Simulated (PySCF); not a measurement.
**Correlation energy of Po (polonium, neutral)**

[Xe] 4f14 5d10 6s1 6p5, high-spin 3P determinant (an excited configuration). All numbers are calculated (PySCF 2.14, the spin-free X2C one-electron Hamiltonian (Gaussian nucleus), in x2c-TZVPPall (11s7p6d3f, 83 functions)). Frozen: [Xe] 4f14 5d10; 6 electrons correlated.

```tsv
level	correlation energy (mhartree)
CCSD	-158.12
(T)	-20.00
CCSD(T)	-178.12
```

Diagnostics: T1 = 0.027, D1 = 0.0528, largest double amplitude 0.313.

Spin-orbit coupling, absent here, splits the open shell strongly. A double-excitation amplitude exceeds 0.15, a sign of near-degeneracy.

Cost of the coupled-cluster step: roughly 2.9 core-seconds, for 6 correlated electrons.
